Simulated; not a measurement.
All-electron atom: Yb2+ in [Xe] 4f14.

Method: Dirac Kohn-Sham, LDA (Slater exchange, Perdew-Wang correlation), spin-unpolarised, spherical densities, finite nucleus; Fermi nuclear charge, rms radius 5.3108 fm; computed with a radial shooting solver on a logarithmic mesh with Libxc functionals.

Energy parts (eV):
| part | energy |
|---|---|
| total | -382726.21 |
| kinetic | 424948.43 |
| electron-nucleus | -949542.35 |
| Hartree | 149638.60 |
| exchange-correlation | -7770.90 |

Orbitals (lengths in bohr, moments of r in powers of bohr; r(max) is where P^2 peaks; r(90%) holds 90 % of the orbital's charge):
orbital  occ.  eigenvalue (eV)  r(90%)   r(max)  small-component weight
1s1/2       2        -61111.21  0.0357  0.01238                6.89e-02
2s1/2       2        -10361.49   0.129  0.07082                1.55e-02
2p1/2       2        -9888.794   0.114  0.05297                1.55e-02
2p3/2       4        -8842.964   0.124  0.05940                1.42e-02
3s1/2       2        -2346.126   0.318   0.1999                5.02e-03
3p1/2       2        -2136.669   0.310   0.1875                4.97e-03
3p3/2       4        -1914.759   0.330   0.2009                4.58e-03
3d3/2       4        -1556.343   0.302   0.1580                4.47e-03
3d5/2       6        -1507.810   0.307   0.1617                4.36e-03
4s1/2       2        -472.6815   0.702   0.4557                1.63e-03
4p1/2       2        -387.8892   0.723   0.4568                1.54e-03
4p3/2       4        -337.4547   0.770   0.4855                1.39e-03
4d3/2       4        -197.6021   0.834   0.4859                1.21e-03
4d5/2       6        -188.4222   0.851   0.4952                1.17e-03
5s1/2       2         -69.8660    1.75    1.071                3.25e-04
5p1/2       2         -46.8491    2.01    1.168                2.54e-04
5p3/2       4         -40.6518    2.18    1.261                2.16e-04
4f5/2       6         -18.6818    1.35   0.4797                7.10e-04
4f7/2       8         -17.3586    1.39   0.4854                6.89e-04
6s1/2       0         -15.2564    4.59    2.845                5.12e-05
5d3/2       0         -13.8056    3.67    1.829                8.11e-05
5d5/2       0         -13.4153    3.76    1.884                7.65e-05

The highest occupied level is 4f7/2 at -17.359 eV. For comparison, the ionisation energy in NIST's Atomic Spectra Database is 25.05 eV (semi-empirical). In exact Kohn-Sham theory the highest level is minus the ionisation energy, but local and semilocal functionals leave it too shallow, through self-interaction and a potential that decays too fast; potentials with the right tail come closer. The density falls to 0.001 e/bohr^3 at r = 3.30 bohr.

The run behind this took 0.19 s (wall time) on one thread (processor not recorded).
